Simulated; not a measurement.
System: WO2 (charge 0, triplet). 
Structure (B3LYP-D3(BJ)/def2-TZVP minimum search):
```xyz
3

W      0.0977    -0.0895     0.1027
O      0.6599     0.6163    -1.3558
O     -1.5635     0.2113     0.4055
```
Charge 0, spin multiplicity 3.

Wanted: vertical ionisation energy (to the doublet state of charge +1; each state is the SCF solution reached for its spin; the UHF <S^2> is 1.93 for the doublet (pure: 0.75); for the doublet T1 is 0.113), in eV. Frozen core in correlated methods unless marked; unrestricted references for open shells; no spin-orbit coupling. Frozen are the shells of the preceding noble gas and the d and f shells that filled before the atom's block. Past Kr the def2 sets carry scalar-relativistic core potentials. CBS(X,Y): correlation extrapolated as X^-3; Hartree-Fock from the larger set. The bracket is a focal-point correction in the basis named.

| level | program | vertical ionisation energy (eV) |
|---|---|---|
| HF/def2-TZVPPD | unnamed code | 8.16 |
| SVWN5/def2-TZVPD | unnamed code | 8.66 |
| r2SCAN/def2-TZVPD | unnamed code | 8.73 |
| CAM-B3LYP/def2-TZVPD | unnamed code | 8.94 |
| wB97M-V/def2-TZVPD | unnamed code | 8.80 |
| wB97X-V/def2-TZVPD | unnamed code | 8.77 |
| MP2/def2-SVPD | unnamed code | (withheld) |
| MP2/def2-TZVPPD | unnamed code | 11.30 |
| RI-MP2/def2-TZVPPD | unnamed code | 11.30 |
| RI-MP2/def2-QZVPPD | unnamed code | (withheld) |
| SCS-MP2/def2-SVPD | unnamed code | (withheld) |
| SCS-MP2/def2-TZVPPD | unnamed code | 11.22 |
| CCSD/def2-SVPD | unnamed code | (withheld) |
| CCSD(T)/def2-SVPD | unnamed code | 8.52 |
| RI-MP2/CBS(def2-TZVPPD,def2-QZVPPD)+[CCSD(T)-MP2]/def2-TZVPPD | unnamed code | (withheld) |

Q: Fill in the missing entries.

A: 
- MP2/def2-SVPD, vertical ionisation energy (eV): 11.14
- RI-MP2/def2-QZVPPD, vertical ionisation energy (eV): 11.38
- SCS-MP2/def2-SVPD, vertical ionisation energy (eV): 11.02
- CCSD/def2-SVPD, vertical ionisation energy (eV): 8.43
- RI-MP2/CBS(def2-TZVPPD,def2-QZVPPD)+[CCSD(T)-MP2]/def2-TZVPPD, vertical ionisation energy (eV): 8.81
